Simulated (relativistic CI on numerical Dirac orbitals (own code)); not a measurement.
**Electric-dipole lines of Es31+**

These numbers are calculated, not measured: Dirac-Coulomb-Breit CI, orbitals from a KLI potential per configuration, model QED (radiative potential, 1s self-energy scaled to tabulated hydrogen-like ionisation energies), unscaled Slater integrals (own radial code, finite nucleus).

CI space (outside the closed core [Kr] 4d10 4f14): 5s2.5p6, 5s2.5p5.5d, 5s.5p6.5d, 5s2.5p5.5f, 5s2.5p5.5g, 5s.5p6.5f, 5s2.5p5.6s, 5s.5p6.5g, 5s2.5p5.6p, 5p6.5d2, 5p5.5d3, 5p5.5d2.5f, 5p5.5d2.5g, 5p5.5d2.6s. Double excitations out of closed p, d and f shells are left out; levels of such configurations are missing from the list, as are those of other unlisted configurations, and high levels can miss mixing partners. These lack a partner that the ground configuration has and come out too high: 5s2.5p5.6p.

```
λ vac (nm)                  Lower                  Upper   A (s⁻¹)  log gf  S velocity/length
    4.9417   5s2.5p5.5d 3F°_3 [4]   5s2.5p5.6p 3D_2 [29]  9.74e+11    0.25               0.92
    5.0413       5s2.5p6 1S_0 [1]  5s2.5p5.5d 1P°_1 [11]  3.41e+12    0.59               0.76
    5.0679      5p6.5d2 1G_4 [69]    5p5.5d3 1G°_4 [158]  3.39e+12    1.07               0.84
    6.0210   5s2.5p5.5d 1D°_2 [7]    5s.5p6.5d 1D_2 [27]  8.27e+11    0.35               0.86
    6.0394   5s2.5p5.5d 3P°_1 [3]    5s.5p6.5d 3D_1 [22]  1.24e+12    0.31               0.82
    6.0735   5s2.5p5.5d 3F°_3 [4]    5s.5p6.5d 3D_2 [23]  1.18e+12    0.51               0.94
    6.1130   5s2.5p5.5d 3F°_4 [6]    5s.5p6.5d 3D_3 [26]  1.10e+12    0.63               0.99
    6.1169   5s2.5p5.5f 3G_5 [18]   5s.5p6.5f 3F°_4 [52]  1.10e+12    0.75               0.88
    6.1225   5s2.5p5.5f 3G_4 [16]   5s.5p6.5f 3F°_3 [50]  1.12e+12    0.64               0.89
    6.2893   5s2.5p5.5d 3D°_3 [8]    5s.5p6.5d 3D_3 [26]  6.04e+11    0.40               0.88
    6.9110  5s2.5p5.5d 3F°_2 [10]   5s2.5p5.5f 3G_3 [30]  9.90e+11    0.70               0.96
    6.9425   5s2.5p5.5d 3D°_2 [5]   5s2.5p5.5f 3F_3 [17]  6.98e+11    0.55               0.94
    6.9654   5s2.5p5.5d 3F°_3 [4]   5s2.5p5.5f 3G_4 [16]  9.69e+11    0.80               0.99
    6.9958    5s.5p6.5d 3D_1 [22]   5s.5p6.5f 3F°_2 [51]  1.34e+12    0.69               0.91
    7.0300    5s.5p6.5d 3D_2 [23]   5s.5p6.5f 3F°_3 [50]  1.07e+12    0.75               0.92
    7.2744  5s2.5p5.5d 1P°_1 [11]   5s2.5p5.5f 3F_2 [31]  8.19e+11    0.51               0.98
    7.4925  5s2.5p5.5d 3P°_2 [12]   5s2.5p5.5f 3D_3 [32]  9.47e+11    0.75               0.85
    7.5399   5s2.5p5.5d 3F°_4 [6]   5s2.5p5.5f 3G_5 [18]  8.49e+11    0.90               0.99
    7.5459    5s.5p6.5d 3D_3 [26]   5s.5p6.5f 3F°_4 [52]  9.13e+11    0.85               0.91
    7.5630  5s2.5p5.5d 3F°_3 [13]   5s2.5p5.5f 3G_4 [33]  8.48e+11    0.82               0.96
    7.5672   5s2.5p5.5d 1D°_2 [7]   5s2.5p5.5f 1F_3 [19]  6.01e+11    0.56               0.91
    7.5831   5s2.5p5.5d 3D°_3 [8]   5s2.5p5.5f 3F_4 [20]  7.75e+11    0.78               0.94
    7.6144    5s.5p6.5d 1D_2 [27]   5s.5p6.5f 1F°_3 [53]  9.59e+11    0.77               0.91
    7.7888       5s2.5p6 1S_0 [1]   5s2.5p5.5d 1P°_1 [9]  1.16e+12    0.50               0.68
    8.2043   5s2.5p5.5f 3G_3 [30]  5s2.5p5.5g 3H°_4 [56]  6.82e+11    0.79               1.03
    8.2461   5s2.5p5.5f 3G_4 [16]  5s2.5p5.5g 3H°_5 [43]  6.71e+11    0.88               1.05
    8.4523   5s2.5p5.5f 3G_5 [18]  5s2.5p5.5g 3H°_6 [42]  6.53e+11    0.96               1.06
    8.4533   5s2.5p5.5f 3D_3 [32]  5s2.5p5.5g 3F°_4 [58]  7.41e+11    0.85               0.93
    8.4625   5s2.5p5.5f 3G_4 [33]  5s2.5p5.5g 3H°_5 [57]  6.54e+11    0.89               1.02
    8.4769   5s2.5p5.5f 3F_4 [20]  5s2.5p5.5g 3G°_5 [46]  6.23e+11    0.87               1.00
```

Terms are leading LS components. Brackets give the number of a level in order of energy, since labels repeat. The list gives strong lines, with weight on those to low levels, among the lowest 200 of 1262 levels, so that lines to higher ones, which can be the strongest, are missing. Levels whose partners in the same complex of configurations lie outside the list can be far off, and so can their lines. Rates are taken at the computed energies, electric ones in the length gauge. A velocity-to-length ratio far from 1 marks an uncertain rate.

At this charge energies of transitions that change n are usually good to better than 1 %, and those within a shell (Δn = 0) to a few per cent.

LS names give the leading component of a level, which can be under half, so a name can repeat, a term be missing and a line seem to break the LS rules.

Cost: the calculation behind this took 1.4 s of wall time on one thread of Arm Neoverse V2. The host was shared with other jobs, which can slow a run.
